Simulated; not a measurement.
Species: C$_{2}$H$_{2}$F, charge 0, doublet. C2H2F (SMILES [H]/[C]=C\F, doublet).
B3LYP-D3(BJ)/def2-TZVP minimum from the program:
```xyz
5

F      1.1062     0.0885    -0.0368
C     -0.2230     0.3470    -0.1841
C     -1.1505    -0.4619     0.2325
H     -0.3914     1.2935    -0.6825
H     -1.3230    -1.4006     0.7238
```
Charge 0, spin multiplicity 2.

Atomisation energy term by term, kcal/mol (programs: the program). UHF or UKS for unpaired electrons; spin-orbit terms are left out. Cores are frozen in correlated methods. Rows without X2C or -DK are non-relativistic. CBS(X,Y): correlation extrapolated as X^-3, Hartree-Fock from the larger set (Q,5: extrapolated as (X+1)exp(-9√X)). A bracket is a step between two methods taken in the basis named. '+ core + X2C': CCSD(T) terms for core correlation (cc-pwCVTZ) and scalar relativity (cc-pVTZ-DK). For partners of very few electrons the exact lower level stands in for a higher one. The UHF reference of C2H2F ([H]/[C]=C\F, doublet) is spin-contaminated (<S^2> up to 0.18 over the pure value in the sets run).

| term | basis | kcal/mol |
|---|---|---|
| Hartree-Fock | CBS(cc-pVQZ,cc-pV5Z) | 323.90 |
| CCSD correlation | CBS(cc-pVQZ,cc-pV5Z) | 115.38 |
| (T) | CBS(cc-pVQZ,cc-pV5Z) | 9.56 |
| CCSDT(Q) - CCSD(T) | cc-pVDZ | 0.98 |
| core correlation | cc-pwCVTZ | 2.15 |
| scalar relativity | X2C, cc-pVTZ-DK | -0.48 |
| minus zero-point energy | B3LYP-D3(BJ)/def2-TZVP, harmonic | -18.94 |
| sum: D0 |  | 432.5 |
